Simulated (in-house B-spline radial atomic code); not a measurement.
Whole-atom quantities along the 22-electron series, configuration [Ar] 3d4. Breit and QED terms are first order and not part of the total energy; the density at the nucleus is averaged over the nuclear charge. Computed with a radial B-spline atomic code at the basis-set limit: Dirac-Hartree-Fock, average of the configuration, finite nuclei.

```csv
ion,Z,E/Z² (Eh),Σ<r²> (bohr²),n(0)/Z³ (bohr⁻³),Lamb diamagnetic shielding (ppm),repulsion over attraction,Breit energy (eV),self-energy (eV),vacuum polarisation (eV),Dirac less non-relativistic energy (Eh)
Tl59+,81,-2.5675,0.40624,4.2685,8493.59,0.050842,561.58,539.43,-107.92,-1270.55
Pb60+,82,-2.577,0.39372,4.4504,8648.75,0.050121,585.39,566.52,-115.03,-1343.64
Bi61+,83,-2.5867,0.38171,4.6443,8806.43,0.049413,609.97,594.79,-122.59,-1420.2
Po62+,84,-2.5964,0.37019,4.8403,8966.64,0.048717,635.32,624.3,-130.61,-1500.33
At63+,85,-2.6062,0.35913,5.0748,9129.78,0.048033,661.49,655.09,-139.18,-1584.36
Rn64+,86,-2.616,0.34851,5.2439,9295.14,0.047363,688.44,687.19,-148.13,-1671.88
Fr65+,87,-2.626,0.3383,5.4901,9463.96,0.046701,716.27,720.71,-157.79,-1763.83
Ra66+,88,-2.6362,0.32849,5.7397,9635.79,0.04605,744.98,755.72,-168.02,-1859.97
Ac67+,89,-2.6464,0.31904,6.0464,9811.24,0.045407,774.61,792.29,-179.02,-1960.79
Th68+,90,-2.6567,0.30995,6.276,9989.21,0.044778,805.1,830.45,-190.47,-2065.65
Pa69+,91,-2.6672,0.30119,6.6415,10171.8,0.044153,836.63,870.36,-202.99,-2176.05
U70+,92,-2.6778,0.29276,6.8698,10356.7,0.043543,869.04,912.03,-215.86,-2290.47
Np71+,93,-2.6886,0.28463,7.3008,10547.2,0.042934,902.59,955.68,-230.12,-2411.3
```

With what power of Z does the column «vacuum polarisation (eV)» change over this range?

A fit of the logarithm of its size against log Z from Z = 81 to 93 has slope 5.47.

Run times: 26 timed runs behind this needed 0.03 to 0.85 s of wall time each (median 0.27 s), on one thread (processor not recorded).
